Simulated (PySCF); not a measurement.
**Au(NCMe)(CN): computed shieldings and shifts**

Au(NCMe)(CN), C3H3AuN2.

Geometry:
| atom | x (Å) | y (Å) | z (Å) |
| --- | --- | --- | --- |
| Au1 | 0.018 | 0.002 | -2.194 |
| N2 | 0.019 | -0.005 | -0.169 |
| C3 | 0.005 | -0.004 | 0.983 |
| C4 | -0.011 | -0.005 | 2.428 |
| H5 | -0.925 | 0.487 | 2.791 |
| H6 | 0.866 | 0.537 | 2.810 |
| H7 | 0.014 | -1.039 | 2.800 |
| C8 | 0.010 | 0.010 | -4.143 |
| N9 | 0.003 | 0.016 | -5.306 |

GIAO calculations in PySCF 2.14 on the PBE0-D3(BJ)/def2-SVP structure: isolated species, scalar relativity only through the core potential, equivalent atoms averaged; basis pcSseg-1 (def2-TZVP on Au).

(1) Give the isotropic shieldings (ppm) with KT2, PBE0.

(2) And the chemical shifts, against references computed in the same way?

(3) Which part of the shielding of N9 depends on the functional?

## Answers

(1) 
```tsv
atoms	environment	KT2	PBE0
N9	nitrogen bonded to C	-55.6	-78.9
N2	nitrogen bonded to C, Au	56.8	40.7
C8	carbon bonded to Au, N	72.0	55.1
C3	carbon bonded to C, N	80.2	67.9
C4	carbon bonded to C, 3 H	181.6	183.2
H5/H6/H7	hydrogen on a carbon bonded to C	28.99	29.07
HOMO–LUMO gap (eV)	–	4.42	6.48
```

(2) 
```
   atoms  nucleus, reference    KT2   PBE0
      N9            15N, NH3  319.9  344.6
      N2            15N, NH3  207.5  225.0
      C8            13C, TMS  111.3  129.3
      C3            13C, TMS  103.0  116.5
      C4            13C, TMS    1.6    1.2
H5/H6/H7             1H, TMS   2.19   2.20
```

(3) Diamagnetic: KT2 339, PBE0 338 ppm; paramagnetic: KT2 -394, PBE0 -417 ppm. The diamagnetic part, set mainly by inner electrons, hardly moves; the paramagnetic part goes with low-lying magnetically allowed excitations and carries the spread.

Au is described by an effective core potential, so it has no shielding of its own here; spin–orbit effects on the atoms bonded to it, which can be large, are absent, and the values of these neighbours are rough. Experimental scales use liquid or dissolved standards, which lie at an offset from isolated NH3 (liquid NH3: subtract about 20 ppm). Unscaled 15N shifts of sp2 nitrogen come out 20 to 40 ppm too high even then.

Wall time of the runs with 9 atoms in the input: PBE0/pcSseg-1 Au:def2-TZVP NMR shielding, 12 s; KT2/pcSseg-1 Au:def2-TZVP NMR shielding, 16 s. They ran on one thread (processor not recorded). This isn't a like-for-like benchmark.
